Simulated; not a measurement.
`C[NH][GaH][SH]` + `F[CH2][GaH][F]` → `[F][GaH][SH]` + `C[NH][GaH][CH2]F`  (redistribution)

Computed with an electronic-structure code on PBE0-D4/def2-TZVP structures; ΔE is electronic, products minus reactants. CCSD(T)/CBS adds triple-zeta CCSD(T) − MP2 to the extrapolated MP2 energy (def2 sets, frozen cores). DFT in def2-TZVPP. For Ga outer-core shells are correlated without core-valence functions, which leaves a few kJ/mol of doubt a bond. Scalar relativity is left out up to krypton. One conformer a species, not always the lowest.

```tsv
level	ΔE (kJ/mol)
r2SCANh-D4	-2.7
HF/def2-TZVPP	3.1
```

Question: What does CCSD(T)/CBS give? (Estimate.)

Answer: the program gave: -2.2 kJ/mol. The listed levels differ from it by -0.5, 5.3 kJ/mol.

Largest T1 diagnostic among the species: 0.014.

In def2-TZVPP, CCSD(T) changes the Hartree–Fock value by −6.1 kJ/mol (the triples alone add −1.1 kJ/mol) and MP2 changes it by −5.3 kJ/mol. Leaving LDA and LC-ωPBE aside and taking each functional with its dispersion term where it has one, the values, not all of them listed here, spread over 2.7 kJ/mol, from B97M-V to BHLYP-D4. LDA lies −3.4 kJ/mol from PBE without D4.

CCSD(T)/CBS has its own doubt, a few kJ/mol and more with outer-core shells, so smaller differences from it don't rank the levels.

Wall times of runs on species here (5 to 12 atoms): LC-wPBE/def2-TZVPP single point (4 runs), 2.8 to 3.9 s each; PBE0-D4/def2-TZVP vibrational analysis (4 runs), 77 s to 5.5 min each. They ran on 2 to 4 threads of Arm Neoverse V1 (where recorded). Some hosts were shared, so the times are rough. The program was a development build.
